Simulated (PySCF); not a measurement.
Cartesian coordinates in Å; atom numbers follow the order of the lines, from 1:
```xyz
15

Hf   -0.391    0.021   -1.321
C     0.285   -0.823    0.917
S     0.569   -2.551    1.088
C    -0.989   -0.211    1.070
C    -0.836    1.178    0.832
C     0.523    1.424    0.525
C     1.220    0.193    0.584
H     1.564   -2.620    0.176
H    -1.917   -0.729    1.307
H    -1.632    1.922    0.854
H     0.956    2.388    0.262
H     2.279    0.039    0.386
Cl    1.416   -1.066   -2.396
Cl   -0.744    2.007   -2.531
Cl   -2.333   -1.250   -1.707
```

Geometry: PBE0-D3(BJ)/def2-SVP; GIAO absolute shieldings from PySCF, gas phase, scalar relativity only through the core potential, averaged over equivalent atoms.

At PBE0/pcSseg-1 (def2-TZVP on Hf) (246 basis functions, 91 s wall time on 1 thread of an Arm Neoverse V1, shared host):
```tsv
atoms	σ (ppm)
C2	59.3
C4/C7	63.8
C5/C6	65.4
S3	531.5
H9/H12	24.73
H10/H11	24.78
H8	27.34
Cl13/Cl14/Cl15	577.7
```

**Question.** Estimate the result of repeating the calculation with B3LYP/pcSseg-1 (def2-TZVP on Hf).

**Answer.** 
```csv
atoms,σ at B3LYP/pcSseg-1 (def2-TZVP on Hf),change
C2,52.1,-7.2
C4/C7,57.6,-6.2
C5/C6,59.5,-5.9
S3,504.3,-27.2
H9/H12,24.97,+0.24
H10/H11,25.01,+0.23
H8,27.64,+0.30
Cl13/Cl14/Cl15,553.2,-24.5
```

The largest change is at S3 (sulfur bonded to C, H). Cost: 246 basis functions, 89 s wall time on 1 thread of an Arm Neoverse V1, shared host. The order of the carbon signals is the same at both levels.

Hf is described by an effective core potential, so it has no shielding of its own here; spin–orbit effects on the atoms bonded to it, which can be large, are absent, and the values of these neighbours are rough. The averaged Cl atoms aren't alike in the static structure (σ from 538 to 616 ppm); the average presumes fast exchange among these sites.
